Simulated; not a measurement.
All-electron atom: Gd2+ in [Kr] 4d10 4f7 5s2 5p5 5d1 6d1 (not the ground configuration).

All-electron calculation, Dirac Kohn-Sham, exchange-only B88, spin-unpolarised, spherical densities, finite nucleus; open shells are shared between the two j in proportion to 2j + 1; Fermi nuclear charge, rms radius 5.1569 fm. Program: a radial shooting solver on a logarithmic mesh with Libxc functionals.

Energy parts (hartree):
| part | energy |
|---|---|
| total | -11274.7093 |
| kinetic | 12296.4906 |
| electron-nucleus | -27651.3296 |
| Hartree | 4326.7489 |
| exchange | -246.6193 |

Orbitals (lengths in bohr, moments of r in powers of bohr; r(90%) holds 90 % of the orbital's charge):
| orbital | occ. | eigenvalue (hartree) | r(90%) | <1/r> | small-component weight |
|---|---|---|---|---|---|
| 1s1/2 | 2 | -1840.045 | 0.0396 | 71.65 | 5.68e-02 |
| 2s1/2 | 2 | -304.3262 | 0.144 | 17.10 | 1.26e-02 |
| 2p1/2 | 2 | -289.0543 | 0.128 | 17.08 | 1.26e-02 |
| 2p3/2 | 4 | -263.4719 | 0.137 | 15.09 | 1.17e-02 |
| 3s1/2 | 2 | -68.05549 | 0.358 | 6.230 | 3.97e-03 |
| 3p1/2 | 2 | -61.42948 | 0.351 | 6.146 | 3.92e-03 |
| 3p3/2 | 4 | -56.18226 | 0.369 | 5.643 | 3.66e-03 |
| 3d3/2 | 4 | -44.72567 | 0.341 | 5.521 | 3.54e-03 |
| 3d5/2 | 6 | -43.58224 | 0.347 | 5.396 | 3.47e-03 |
| 4s1/2 | 2 | -14.31890 | 0.794 | 2.605 | 1.27e-03 |
| 4p1/2 | 2 | -11.73880 | 0.822 | 2.499 | 1.19e-03 |
| 4p3/2 | 4 | -10.57027 | 0.865 | 2.328 | 1.10e-03 |
| 4d3/2 | 4 | -6.31657 | 0.947 | 2.110 | 9.32e-04 |
| 4d5/2 | 6 | -6.10532 | 0.962 | 2.068 | 9.08e-04 |
| 4f5/2 | 3 | -1.10047 | 1.43 | 1.548 | 5.45e-04 |
| 4f7/2 | 4 | -1.07222 | 1.45 | 1.530 | 5.35e-04 |
| 5s1/2 | 2 | -2.57587 | 1.89 | 1.012 | 2.78e-04 |
| 5p1/2 | 1.66667 | -1.85148 | 2.13 | 0.9020 | 2.25e-04 |
| 5p3/2 | 3.33333 | -1.68225 | 2.25 | 0.8439 | 2.03e-04 |
| 5d3/2 | 0.4 | -0.73593 | 3.25 | 0.5974 | 1.05e-04 |
| 5d5/2 | 0.6 | -0.71951 | 3.31 | 0.5858 | 1.01e-04 |
| 6s1/2 | 0 | -0.65603 | 4.61 | 0.3995 | 5.49e-05 |
| 6p1/2 | 0 | -0.49433 | 5.47 | 0.3356 | 3.99e-05 |
| 6p3/2 | 0 | -0.46965 | 5.72 | 0.3186 | 3.66e-05 |
| 6d3/2 | 0.4 | -0.27893 | 8.01 | 0.2274 | 2.12e-05 |
| 6d5/2 | 0.6 | -0.27618 | 8.08 | 0.2257 | 2.10e-05 |

The highest occupied level is 6d5/2 at -7.515 eV. The configuration is held as typed, so some empty levels lie below it. The electron density at the nucleus is 6.287e+05 e/bohr^3.

Run time: the calculation behind this took 0.27 s on one thread of Arm Neoverse N1. The host was shared, so the time is rough.
